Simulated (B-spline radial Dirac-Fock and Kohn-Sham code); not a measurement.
**Radiative decay of the 3p3/2 hole in Th⁶⁺**

System: the Th⁶⁺ ion in the configuration [Xe] 4f14 5d10 6s2 6p4.

Calculated with a radial finite-basis atomic code, using a relativistic independent-particle model: LDA orbitals of the hole state, radiative multipoles to third order, Auger rates from the Coulomb interaction with a continuum orbital, Dirac-Fock energies.

```
      line  multipole  energy (eV)  width (meV)  share (%)
     M3-M4         E1        560.6        0.154      0.126
     M3-M5         E1        719.2         3.12       2.55
     M3-N1         E1       2717.8         18.5       15.1
     M3-N2         E2       2876.5       0.0607     0.0496
     M3-N3         E2       3080.4       0.0511     0.0418
     M3-N4         E1       3335.1         9.00       7.36
Mγ (M3-N5)         E1       3372.8         68.0       55.6
     M3-N6         E2       3709.3        0.155      0.127
     M3-N7         E2       3718.5        0.919      0.752
     M3-O1         E1       3756.8         4.62       3.78
     M3-O4         E1       3961.5         1.91       1.56
     M3-O5         E1       3968.5         14.7       12.1
     M3-P1         E1       4016.9         1.08      0.883
```

The listed lines hold 100.0 % of the radiative rate. The radiative width is 0.122 eV in the length form and 0.122 eV in the velocity form; the two differ because the transition energies are not eigenvalue differences of the potential that gave the orbitals.
